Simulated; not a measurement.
PBE against PBE0 for [ZnCl2]+. Each level is taken at its own relaxed geometries (where no basis is named, def2-TZVP; DFT functionals carry a dispersion term only where D3 is named).

The structure compared is the lowest at PBE0 among those that both levels reach and that pass the checks made (modes over 15 cm⁻¹, clear bonding, no singlet with degenerate open orbitals and, where defined, T1 under 0.022 for singlets or 0.03 for open shells and <S²> within 0.1 of the pure value). Its geometry at PBE0:

```xyz
3

Zn     0.0000     0.0000     0.0001
Cl     1.4918     0.3607    -1.4513
Cl    -1.4919    -0.3607     1.4513
```
Charge +1, spin multiplicity 2.

```csv
quantity,PBE,r2SCAN,B3LYP (VWN5),PBE0,PBE − PBE0
mean Cl–Zn bond of the doublet (Å),2.122,2.103,2.130,2.112,+0.010
highest mode of the doublet (cm⁻¹),432,441,406,406,+25
harmonic zero-point energy of the doublet (kcal/mol),1.31,1.34,1.26,1.27,+0.04
```

Open shells are unrestricted. Only some starts were tried; other isomers or loose complexes may lie lower. Multiplicity 4 is left out (borderline bonding at PBE0). Modes are matched by rank, not by symmetry. The multiplicity alone is fixed; the levels may sit in different spatial states. 

PBE0 is itself an approximate functional, so these are differences between two approximations. Differences are taken before rounding.
Like structures have the same bonds, angles within 12° and torsions within 30°; open shells and d-metal species must also agree within 0.045 Å and 12 % in the top mode, and such a diatomic may not be both longer by over 0.015 Å and stiffer by over 3 % at one level, to screen out the grossest mismatches of electronic state.
Bonds are judged by distance (1.2 times the sum of covalent radii, 1.32 for bridging hydrogen, 1.5 where pieces are held stiffly; atoms across a flat four-ring of two O, N, S or halogen bridges, and doubly bridged s-block atoms, are not joined).
